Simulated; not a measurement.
Values are calculated unless marked as measured or tabulated.
Es+, 98 electrons, occupied as [Rn] 5f11 7s1 (the NIST ground configuration).

Code: a radial shooting solver on a logarithmic mesh with Libxc functionals. Model: Dirac Kohn-Sham, PBEsol, spin-unpolarised, spherical densities, point nucleus; open shells are shared between the two j in proportion to 2j + 1; speed of light set to 685.18 atomic units (5 times the physical value, a model run).

Energy parts (Ry):
| part | energy |
|---|---|
| total | -61292.9060 |
| kinetic | 61694.8207 |
| electron-nucleus | -145807.5958 |
| Hartree | 23794.3913 |
| exchange-correlation | -974.5222 |

Orbitals (lengths in bohr, moments of r in powers of bohr):
orbital	occ.	eigenvalue (Ry)	<1/r>
1s1/2	2	-8643.323	99.46
2s1/2	2	-1526.067	23.72
2p1/2	2	-1480.178	23.77
2p3/2	4	-1469.066	23.52
3s1/2	2	-393.8980	9.375
3p1/2	2	-371.1139	9.343
3p3/2	4	-368.5606	9.277
3d3/2	4	-326.1879	9.236
3d5/2	6	-325.4748	9.216
4s1/2	2	-103.1561	4.300
4p1/2	2	-92.36495	4.228
4p3/2	4	-91.68204	4.204
4d3/2	4	-71.58383	4.064
4d5/2	6	-71.40794	4.057
4f5/2	6	-43.38497	3.846
4f7/2	8	-43.33092	3.843
5s1/2	2	-22.69325	2.041
5p1/2	2	-18.31361	1.952
5p3/2	4	-18.14022	1.942
5d3/2	4	-10.42129	1.743
5d5/2	6	-10.38355	1.740
5f5/2	4.71429	-1.37672	1.257
5f7/2	6.28571	-1.37049	1.256
6s1/2	2	-3.30807	0.8411
6p1/2	2	-2.12757	0.7371
6p3/2	4	-2.10333	0.7326
7s1/2	1	-0.57655	0.2950

The highest occupied level is 7s1/2 at -7.844 eV. The density falls to 0.001 e/bohr^3 at r = 4.62 bohr.

The calculation behind this took 0.24 s (wall time) on one thread (processor not recorded).
